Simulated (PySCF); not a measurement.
Isomers of C8H15FO, one GFN2-xTB conformer each. Single-point energies are computed at PBE0/pcSseg-1 (PySCF, gas phase, no added dispersion term), electronic only.

| SMILES | GFN2-xTB relative energy (kJ/mol) |
| --- | --- |
| CC[C@@H](C)C(C)(C)C(=O)F | 7.7 |
| C[C@@H](CC(C)(C)C)C(=O)F | 0.0 |
| CC(C)O[C@@H]1CC[C@H](F)C1 | 0.6 |
| CC(C)CC(C)(C)C(=O)F | 0.5 |
| CC(C)[C@@H](C)[C@@H](C)C(=O)F | 12.3 |

Conformers: `[CH3:1][CH2:2][C@@H:3]([CH3:4])[C:5]([CH3:6])([CH3:7])[C:8](=[O:9])[F:10]` with C1–C2–C3–C4 76°, C2–C3–C5–C6 172°, C3–C5–C8–O9 -129°; `[CH3:1][C@@H:2]([CH2:3][C:4]([CH3:5])([CH3:6])[CH3:7])[C:8](=[O:9])[F:10]` with C1–C2–C3–C4 -167°, C1–C2–C8–O9 103°; `[CH3:1][CH:2]([CH3:3])[O:4][C@@H:5]1[CH2:6][CH2:7][C@H:8]([F:9])[CH2:10]1` with C1–C2–O4–C5 168°, C2–O4–C5–C6 -145°, O4–C5–C6–C7 -156°, C5–C6–C7–C8 39°, C6–C7–C8–F9 89°, C7–C8–C10–C5 8°; `[CH3:1][CH:2]([CH3:3])[CH2:4][C:5]([CH3:6])([CH3:7])[C:8](=[O:9])[F:10]` with C1–C2–C4–C5 -176°, C2–C4–C5–C6 174°, C4–C5–C8–O9 138°; `[CH3:1][CH:2]([CH3:3])[C@@H:4]([CH3:5])[C@@H:6]([CH3:7])[C:8](=[O:9])[F:10]` with C1–C2–C4–C5 63°, C2–C4–C6–C7 55°, C4–C6–C8–O9 124°.

**Question.** What does PBE0/pcSseg-1 give for the same structures?

**Answer.** 
| SMILES | PBE0/pcSseg-1 E (Eh) | PBE0/pcSseg-1 (kJ/mol) | GFN2-xTB (kJ/mol) | point group |
| --- | --- | --- | --- | --- |
| CC(C)CC(C)(C)C(=O)F | -488.36594 | 0.0 | 0.5 | C1 |
| C[C@@H](CC(C)(C)C)C(=O)F | -488.36546 | 1.2 | 0.0 | C1 |
| CC[C@@H](C)C(C)(C)C(=O)F | -488.36369 | 5.9 | 7.7 | C1 |
| CC(C)[C@@H](C)[C@@H](C)C(=O)F | -488.36254 | 8.9 | 12.3 | C1 |
| CC(C)O[C@@H]1CC[C@H](F)C1 | -488.33576 | 79.2 | 0.6 | C1 |

GFN2-xTB puts C[C@@H](CC(C)(C)C)C(=O)F lowest instead; measured from each level's own lowest isomer, the values differ by up to 78.6 kJ/mol (CC(C)O[C@@H]1CC[C@H](F)C1: 0.6 against 79.2). As drawn, the lowest has a C=O bond and a quaternary carbon, which the highest lacks. Neighbours about 10 kJ/mol apart or less (CC(C)CC(C)(C)C(=O)F and C[C@@H](CC(C)(C)C)C(=O)F; C[C@@H](CC(C)(C)C)C(=O)F and CC[C@@H](C)C(C)(C)C(=O)F; CC[C@@H](C)C(C)(C)C(=O)F and CC(C)[C@@H](C)[C@@H](C)C(=O)F) can change places with a better method, another conformer or zero-point energy.

**Question.** Which frontier levels, dipoles and rotational constants go with these structures?

**Answer.** 
| SMILES | HOMO (eV, PBE0/pcSseg-1) | LUMO (eV) | dipole (D) | A, B, C (MHz) |
| --- | --- | --- | --- | --- |
| CC(C)CC(C)(C)C(=O)F | -8.62 | -0.26 | 3.12 | 1771, 975.0, 858.1 |
| C[C@@H](CC(C)(C)C)C(=O)F | -8.63 | -0.28 | 3.15 | 1914, 880.9, 799.6 |
| CC[C@@H](C)C(C)(C)C(=O)F | -8.58 | -0.22 | 3.16 | 1586, 1076, 875.2 |
| CC(C)[C@@H](C)[C@@H](C)C(=O)F | -8.49 | -0.22 | 3.41 | 2173, 782.2, 736.8 |
| CC(C)O[C@@H]1CC[C@H](F)C1 | -7.21 | 1.09 | 2.80 | 2758, 668.8, 616.4 |

**Question.** As an exercise, what shares would exp(−E/RT) give at 2000 K from these electronic energies alone (no entropy, no degeneracies)?

**Answer.** RT = 16.629 kJ/mol: CC(C)CC(C)(C)C(=O)F 31.0 %, C[C@@H](CC(C)(C)C)C(=O)F 28.8 %, CC[C@@H](C)C(C)(C)C(=O)F 21.8 %, CC(C)[C@@H](C)[C@@H](C)C(=O)F 18.1 %, CC(C)O[C@@H]1CC[C@H](F)C1 0.3 %.

Run times: 5 timed runs behind this (PBE0/pcSseg-1 NMR shielding; inputs of 25 atoms) took 62 s to 3.5 min of wall time each (median 2.6 min), on one thread of Arm Neoverse V2 (where recorded). Some hosts were shared with other jobs, which can slow a run.
